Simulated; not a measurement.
Consider the redistribution: `[OH][In]([OH])[Br]` + `NC(F)(F)N[SiH3]` → `[NH2][In]([OH])[Br]` + `OC(F)(F)N[SiH3]`.

Computed with an electronic-structure code on PBE0-D4/def2-TZVP structures; ΔE is electronic, products minus reactants. CCSD(T)/CBS is the MP2 limit (def2-TZVPP, def2-QZVPP) plus CCSD(T) − MP2 in def2-TZVPP, frozen cores. Functionals use def2-TZVPP. def2 core potentials past Kr. For Br, In outer-core shells are correlated without core-valence functions, which leaves a few kJ/mol of doubt a bond. Scalar relativity is left out up to krypton. Each species was taken in one conformer, which may not be the lowest.

`[OH][In]([OH])[Br]`:

Cartesian coordinates in Å:
```
O -0.154 0.801 -1.469
In 0.203 -0.266 0.150
O -0.883 0.093 1.746
Br 1.938 -1.983 0.189
H 0.420 0.563 -2.203
H -1.524 0.792 1.586
```

`NC(F)(F)N[SiH3]`:

```xyz
12

N     1.072   -0.767    0.724
C     0.390   -0.906   -0.500
F    -0.430   -2.000   -0.379
F     1.211   -1.242   -1.555
N    -0.296    0.263   -0.814
Si   -0.977    1.295    0.409
H     1.851   -0.129    0.636
H     1.381   -1.663    1.074
H    -0.638    0.291   -1.761
H    -1.845    2.228   -0.354
H     0.070    2.076    1.113
H    -1.788    0.555    1.407
```

`[NH2][In]([OH])[Br]`:

Z-matrix (Å, degrees):
```
N
In 1 2.003
H 1 1.010 2 115.1
H 1 1.011 2 115.4 3 -128.9
O 2 1.971 1 121.7 3 158.6
Br 2 2.465 1 121.6 3 -27.9
H 5 0.961 2 111.9 1 174.6
```

`OC(F)(F)N[SiH3]`:

Z-matrix (Å, degrees):
```
C
F 1 1.364
F 1 1.378 2 103.4
O 1 1.355 2 111.5 3 -116.0
N 1 1.385 2 108.8 3 120.7
H 4 0.964 1 108.3 2 73.3
Si 5 1.737 1 125.6 2 -21.5
H 5 1.006 1 113.3 2 162.5
H 7 1.483 5 111.6 1 -53.5
H 7 1.483 5 112.1 1 69.0
H 7 1.484 5 104.0 1 -172.4
```

Problem. Is it downhill or uphill in electronic energy at CCSD(T)/CBS, and by how much? (Estimate.)

Solution. The program gave: Uphill: ΔE = +19.2 kJ/mol.

Problem. What do these levels give: PBE-D4, r2SCAN-D4, r2SCAN, CCSD/def2-TZVPP, CCSD(T)/def2-TZVPP, HF/def2-QZVPP? (An estimate is asked.)

Solution. The calculation gave: PBE-D4 19.7, r2SCAN-D4 17.8, r2SCAN 17.5, CCSD/def2-TZVPP 15.8, CCSD(T)/def2-TZVPP 16.8, HF/def2-QZVPP 12.3 kJ/mol.

Largest T1 diagnostic among the species: 0.014.

In def2-TZVPP, CCSD(T) changes the Hartree–Fock value by +5.1 kJ/mol (the triples alone add +1.1 kJ/mol) and MP2 changes it by +6.8 kJ/mol. From PBE to PBE0 (25 % exact exchange), in def2-TZVPP and without D4, ΔE moves by −3.0 kJ/mol.

Wall-clock times of runs on species here (6 to 12 atoms): PBE-D4/def2-TZVPP single point (4 runs), 1.6 to 7.5 s each on 2 to 4 threads; PBE0-D4/def2-TZVPP single point (4 runs), 1.9 to 9.6 s each on 2 to 4 threads; MP2/def2-QZVPP single point (3 runs), 7.5 to 61 s each on 2 to 4 threads, plus one NVIDIA H100 GPU for one of the runs; CCSD(T)/def2-QZVPP single point, 20 s on one NVIDIA H100 GPU, with 2 threads; CCSD(T)/def2-TZVPP single point (4 runs), 3 s to 7.5 min each on 2 to 4 threads, plus one NVIDIA H100 GPU for 2 of the runs; PBE0-D4/def2-TZVP vibrational analysis, 65 s on one NVIDIA H100 GPU, with 2 threads. They ran on various AMD EPYC and Intel Xeon processors. The hosts and some GPUs were shared, so the times are rough. The program was a development build.
